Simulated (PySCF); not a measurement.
ClGeH₂N, neutral, multiplicity 1. Atoms are numbered in the order given.

```xyz
5

Ge     0.4920     0.4879     0.0000
Cl    -0.2554    -1.6186     0.0000
N     -1.1563     1.2682     0.0000
H     -2.0272     0.7565     0.0000
H     -1.2821     2.2698     0.0000
```
Charge 0, spin multiplicity 1.

Geometry optimised at B3LYP-D3(BJ)/def2-TZVP. The values are those of a single conformer.

These are PBE0/def2-TZVPD (PySCF) values and carry that method's errors.

Mulliken values depend strongly on the basis, most of all with diffuse functions as here. ESP charges are fitted to the potential on shells at 1.4 to 2.0 van der Waals radii. Atomic charges (e):

```csv
atom,ESP fit,IAO,Mulliken,meta-Löwdin
Ge1,0.24,0.57,0.43,[?]
Cl2,-0.22,-0.36,-0.41,[?]
N3,-0.63,-0.76,-0.41,[?]
H4,0.29,0.28,0.21,[?]
H5,0.31,0.28,0.19,[?]
```

Q: Some entries are withheld; supply them. (Estimate from the structure and the level; the computed values follow.)

A: 
- Ge1, meta-Löwdin: 0.51
- Cl2, meta-Löwdin: -0.35
- N3, meta-Löwdin: -0.64
- H4, meta-Löwdin: 0.24
- H5, meta-Löwdin: 0.24
